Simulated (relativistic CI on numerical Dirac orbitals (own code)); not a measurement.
**What each ingredient does to the levels of Rf XLVII**

Base calculation: Dirac-Coulomb-Breit CI, KLI orbitals optimised for each configuration, model QED (radiative potential, 1s self-energy scaled to tabulated hydrogen-like ionisation energies), unscaled Slater integrals.

Configurations in the expansion (outside the closed core [Ar] 3d10): 4s²4p⁶4d¹⁰4f¹², 4s²4p⁶4d⁹4f¹³, 4s²4p⁶4d¹⁰4f¹¹5s, 4s²4p⁶4d⁸4f¹⁴, 4s²4p⁶4d¹⁰4f¹⁰5s², 4s²4p⁶4d¹⁰4f¹¹5p, 4s²4p⁵4d¹⁰4f¹³, 4s²4p⁶4d¹⁰4f¹⁰5s5p, 4s²4p⁶4d⁹4f¹²5s, 4s²4p⁴4d¹⁰4f¹⁴, 4s4p⁶4d¹⁰4f¹³, 4s²4p⁶4d⁸4f¹³5s, 4s²4p⁶4d¹⁰4f¹¹5f, 4s²4p⁶4d¹⁰4f¹¹6p, 4p⁶4d¹⁰4f¹⁴, 4s4p⁶4d⁹4f¹⁴. Levels of other configurations are missing.

Variants: (1) P86 correlation estimate; (2) configuration mixing switched off; (3) QED terms removed. Shifts of the energy above 4s²4p⁶4d¹⁰4f¹² ³H6, in eV, for the lowest level and the first level of each name with at least 55 % of one term (blank where a level changes its place among those of its configuration and J or its character, or is not in the variant):

```csv
Level,Base,Δ(1),Δ(2),Δ(3)
4s²4p⁶4d¹⁰4f¹² ³H6,0.000,0.000,0.000,0.000
4s²4p⁶4d¹⁰4f¹² ³F4,1.841,0.000,+0.218,+0.001
4s²4p⁶4d¹⁰4f¹² ³P0,20.680,0.000,+0.998,-0.002
4s²4p⁶4d¹⁰4f¹² ³H5,24.014,0.000,-0.011,-0.082
4s²4p⁶4d¹⁰4f¹² ³F3,27.025,0.000,+0.174,-0.082
4s²4p⁶4d¹⁰4f¹² ³P2,33.431,0.000,+0.369,-0.082
4s²4p⁶4d¹⁰4f¹² ¹I6,35.108,0.000,+0.021,-0.080
4s²4p⁶4d¹⁰4f¹² ³P1,37.804,0.000,+0.502,-0.082
4s²4p⁶4d¹⁰4f¹² ³H4,50.077,0.000,+0.067,-0.164
4s²4p⁶4d¹⁰4f¹² ¹S0,71.471,0.000,+1.181,-0.160
4s²4p⁶4d¹⁰4f¹¹5s ⁵I°8,350.505,+1.567,+0.024,-1.973
4s²4p⁶4d¹⁰4f¹¹5s ³I°7,353.177,+1.567,+0.024,-1.973
4s²4p⁶4d¹⁰4f¹¹5s ³D°3,366.839,+1.568,+0.588,-1.974
4s²4p⁶4d¹⁰4f¹¹5s ⁵I°7,374.735,+1.567,+0.021,-2.055
4s²4p⁶4d¹⁰4f¹¹5s ³K°8,382.622,+1.567,+0.020,-2.052
4s²4p⁶4d¹⁰4f¹¹5s ³P°0,387.526,+1.568,+0.529,-2.054
4s²4p⁶4d¹⁰4f¹¹5s ³L°9,390.197,+1.567,-0.062,-2.054
4s²4p⁶4d¹⁰4f¹¹5s ⁵D°4,390.516,+1.568,+0.519,-2.057
```

At this charge energies of transitions that change n are usually good to better than 1 %, and those within a shell (Δn = 0) to a few per cent.

Ionisation energy from the two ground configurations alone: base 2413.96 eV; P86 correlation estimate 2416.32 eV.

LS names give the leading component of a level, which can be under half, so a name can repeat, a term be missing and a line seem to break the LS rules.

Time and hardware: 4 timed runs behind this needed 2 to 2.5 s of wall time each, on one thread (processor not recorded).
